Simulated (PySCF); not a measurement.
Isomers of C4H10O2SSi2, mass 177.994 u with the commonest isotopes. The calculation used PBE0/pcSseg-1 in PySCF (dipole) on a GFN2-xTB geometry, gas phase. One conformer each, none proved a minimum here; rigid rotors.

Problem. Order these by rotational constant B, smallest first.
A. `[O:1]=[C:2]1[CH2:3][SiH2:4][O:5][C@@H:6]([S:7][SiH3:8])[CH2:9]1` with O5–C6–S7–Si8 22°, O1–C2–C3–Si4 -109°, C2–C3–Si4–O5 -40°, C3–Si4–O5–C6 38°, Si4–O5–C6–S7 -172°
B. `[CH3:1][S:2](=[O:3])(=[O:4])[CH2:5][C:6]#[C:7][SiH2:8][SiH3:9]` with C1–S2–C5–C6 -55°
C. `[CH3:1][C@@H:2]1[CH2:3][C:4](=[O:5])[O:6][Si@@H:7]1[S:8][SiH3:9]` with O6–Si7–S8–Si9 17°, C1–C2–C3–C4 -147°, C2–C3–C4–O5 -162°, C3–C4–O6–Si7 -6°, C4–O6–Si7–S8 112°
D. `[CH3:1][S:2][Si@@H:3]1[CH2:4][CH2:5][Si@H:6]([CH:7]=[O:8])[O:9]1` with C1–S2–Si3–C4 163°, C5–Si6–C7–O8 103°, S2–Si3–C4–C5 -95°, Si3–C4–C5–Si6 -28°, C4–C5–Si6–C7 139°, C5–Si6–O9–Si3 -13°
E. `[CH2:1]=[C:2]([S:3][SiH2:4][CH2:5][SiH3:6])[C:7](=[O:8])[OH:9]` with C1–C2–S3–Si4 -178°, C2–S3–Si4–C5 75°, S3–Si4–C5–Si6 178°, C1–C2–C7–O8 178°, C2–C7–O9–H 180°
F. `[CH2:1]=[C:2]1[Si@@H:3]([OH:4])[C@@H:5]([SiH3:6])[CH2:7][S@:8]1=[O:9]` with C2–Si3–O4–H 68°, C1–C2–Si3–O4 58°, C2–Si3–C5–Si6 -87°, Si3–C5–C7–S8 -58°, C5–C7–S8–O9 -48°
G. `[CH2:1]=[CH:2][Si@:3]([OH:4])([CH:5]=[O:6])[SiH2:7][S:8][CH3:9]` with C1–C2–Si3–O4 0°, C2–Si3–O4–H -84°, C2–Si3–C5–O6 115°, C2–Si3–Si7–S8 59°, Si3–Si7–S8–C9 -179°

Solution. B (367.2 MHz), G (535.9 MHz), E (559.6 MHz), D (628.8 MHz), A (703.1 MHz), C (845.9 MHz), F (1153 MHz).

Problem. Order these by radius of gyration √(Σ m r²/M), largest first.
A. `[CH2:1]=[C:2]([S:3][SiH2:4][CH2:5][SiH3:6])[C:7](=[O:8])[OH:9]` with C1–C2–S3–Si4 -178°, C2–S3–Si4–C5 75°, S3–Si4–C5–Si6 178°, C1–C2–C7–O8 178°, C2–C7–O9–H 180°
B. `[O:1]=[C:2]1[CH2:3][SiH2:4][O:5][C@@H:6]([S:7][SiH3:8])[CH2:9]1` with O5–C6–S7–Si8 22°, O1–C2–C3–Si4 -109°, C2–C3–Si4–O5 -40°, C3–Si4–O5–C6 38°, Si4–O5–C6–S7 -172°
C. `[CH3:1][S:2](=[O:3])(=[O:4])[CH2:5][C:6]#[C:7][SiH2:8][SiH3:9]` with C1–S2–C5–C6 -55°
D. `[CH3:1][S:2][Si@@H:3]1[CH2:4][CH2:5][Si@H:6]([CH:7]=[O:8])[O:9]1` with C1–S2–Si3–C4 163°, C5–Si6–C7–O8 103°, S2–Si3–C4–C5 -95°, Si3–C4–C5–Si6 -28°, C4–C5–Si6–C7 139°, C5–Si6–O9–Si3 -13°
E. `[CH3:1][C@@H:2]1[CH2:3][C:4](=[O:5])[O:6][Si@@H:7]1[S:8][SiH3:9]` with O6–Si7–S8–Si9 17°, C1–C2–C3–C4 -147°, C2–C3–C4–O5 -162°, C3–C4–O6–Si7 -6°, C4–O6–Si7–S8 112°
F. `[CH2:1]=[C:2]1[Si@@H:3]([OH:4])[C@@H:5]([SiH3:6])[CH2:7][S@:8]1=[O:9]` with C2–Si3–O4–H 68°, C1–C2–Si3–O4 58°, C2–Si3–C5–Si6 -87°, Si3–C5–C7–S8 -58°, C5–C7–S8–O9 -48°
G. `[CH2:1]=[CH:2][Si@:3]([OH:4])([CH:5]=[O:6])[SiH2:7][S:8][CH3:9]` with C1–C2–Si3–O4 0°, C2–Si3–O4–H -84°, C2–Si3–C5–O6 115°, C2–Si3–Si7–S8 59°, Si3–Si7–S8–C9 -179°

Solution. C (2.919 Å), G (2.569 Å), A (2.539 Å), D (2.428 Å), B (2.312 Å), E (2.269 Å), F (2.039 Å).

Problem. Order these by out-of-plane moment Σ m c² = (Ia + Ib − Ic)/2, largest first.
A. `[O:1]=[C:2]1[CH2:3][SiH2:4][O:5][C@@H:6]([S:7][SiH3:8])[CH2:9]1` with O5–C6–S7–Si8 22°, O1–C2–C3–Si4 -109°, C2–C3–Si4–O5 -40°, C3–Si4–O5–C6 38°, Si4–O5–C6–S7 -172°
B. `[CH2:1]=[CH:2][Si@:3]([OH:4])([CH:5]=[O:6])[SiH2:7][S:8][CH3:9]` with C1–C2–Si3–O4 0°, C2–Si3–O4–H -84°, C2–Si3–C5–O6 115°, C2–Si3–Si7–S8 59°, Si3–Si7–S8–C9 -179°
C. `[CH3:1][S:2](=[O:3])(=[O:4])[CH2:5][C:6]#[C:7][SiH2:8][SiH3:9]` with C1–S2–C5–C6 -55°
D. `[CH3:1][C@@H:2]1[CH2:3][C:4](=[O:5])[O:6][Si@@H:7]1[S:8][SiH3:9]` with O6–Si7–S8–Si9 17°, C1–C2–C3–C4 -147°, C2–C3–C4–O5 -162°, C3–C4–O6–Si7 -6°, C4–O6–Si7–S8 112°
E. `[CH2:1]=[C:2]1[Si@@H:3]([OH:4])[C@@H:5]([SiH3:6])[CH2:7][S@:8]1=[O:9]` with C2–Si3–O4–H 68°, C1–C2–Si3–O4 58°, C2–Si3–C5–Si6 -87°, Si3–C5–C7–S8 -58°, C5–C7–S8–O9 -48°
F. `[CH3:1][S:2][Si@@H:3]1[CH2:4][CH2:5][Si@H:6]([CH:7]=[O:8])[O:9]1` with C1–S2–Si3–C4 163°, C5–Si6–C7–O8 103°, S2–Si3–C4–C5 -95°, Si3–C4–C5–Si6 -28°, C4–C5–Si6–C7 139°, C5–Si6–O9–Si3 -13°
G. `[CH2:1]=[C:2]([S:3][SiH2:4][CH2:5][SiH3:6])[C:7](=[O:8])[OH:9]` with C1–C2–S3–Si4 -178°, C2–S3–Si4–C5 75°, S3–Si4–C5–Si6 178°, C1–C2–C7–O8 178°, C2–C7–O9–H 180°
H. `[O:1]=[C:2]1[CH2:3][C@H:4]([S:5][SiH3:6])[O:7][CH2:8][SiH2:9]1` with C3–C4–S5–Si6 -138°, O1–C2–C3–C4 126°, C2–C3–C4–S5 -176°, C3–C4–O7–C8 -78°, C4–O7–C8–Si9 67°

Solution. B (128.94 u·Å²), E (100.59 u·Å²), C (84.63 u·Å²), F (73.30 u·Å²), D (69.07 u·Å²), A (53.84 u·Å²), G (39.65 u·Å²), H (24.04 u·Å²).

```json
{"SMILES": "C=C(S[SiH2]C[SiH3])C(=O)O", "point group": "C1", "Ia (u·Å²)": "283.94", "Ib (u·Å²)": "903.07", "Ic (u·Å²)": "1107.71", "κ": "-0.84", "μa (D)": "1.71", "μb (D)": "2.66", "μc (D)": "0.74"}
{"SMILES": "C[C@@H]1CC(=O)O[Si@@H]1S[SiH3]", "point group": "C1", "Ia (u·Å²)": "387.86", "Ib (u·Å²)": "597.42", "Ic (u·Å²)": "847.15", "κ": "-0.29", "μa (D)": "0.06", "μb (D)": "2.67", "μc (D)": "0.11"}
{"SMILES": "C=C[Si@](O)(C=O)[SiH2]SC", "point group": "C1", "Ia (u·Å²)": "361.02", "Ib (u·Å²)": "943.07", "Ic (u·Å²)": "1046.21", "κ": "-0.88", "μa (D)": "0.63", "μb (D)": "1.57", "μc (D)": "0.28"}
{"SMILES": "C=C1[Si@@H](O)[C@@H]([SiH3])C[S@]1=O", "point group": "C1", "Ia (u·Å²)": "402.21", "Ib (u·Å²)": "438.32", "Ic (u·Å²)": "639.35", "κ": "0.56", "μa (D)": "2.72", "μb (D)": "1.09", "μc (D)": "2.16"}
{"SMILES": "CS[Si@@H]1CC[Si@H](C=O)O1", "point group": "C1", "Ia (u·Å²)": "318.51", "Ib (u·Å²)": "803.75", "Ic (u·Å²)": "975.66", "κ": "-0.79", "μa (D)": "1.72", "μb (D)": "1.28", "μc (D)": "0.32"}
{"SMILES": "O=C1C[C@H](S[SiH3])OC[SiH2]1", "point group": "C1", "Ia (u·Å²)": "257.44", "Ib (u·Å²)": "807.35", "Ic (u·Å²)": "1016.69", "κ": "-0.82", "μa (D)": "0.15", "μb (D)": "3.31", "μc (D)": "0.07"}
{"SMILES": "O=C1C[SiH2]O[C@@H](S[SiH3])C1", "point group": "C1", "Ia (u·Å²)": "286.85", "Ib (u·Å²)": "718.79", "Ic (u·Å²)": "897.97", "κ": "-0.77", "μa (D)": "0.14", "μb (D)": "2.98", "μc (D)": "1.58"}
{"SMILES": "CS(=O)(=O)CC#C[SiH2][SiH3]", "point group": "C1", "Ia (u·Å²)": "224.79", "Ib (u·Å²)": "1376.21", "Ic (u·Å²)": "1431.74", "κ": "-0.98", "μa (D)": "2.49", "μb (D)": "3.29", "μc (D)": "0.05"}
```

Cost: 8 timed runs behind this (PBE0/pcSseg-1 NMR shielding; inputs of 19 atoms) needed 58 s to 1.9 min of wall time each (median 95 s), on one thread of various Arm Neoverse and Intel Xeon processors. The hosts were shared, so the times are rough.
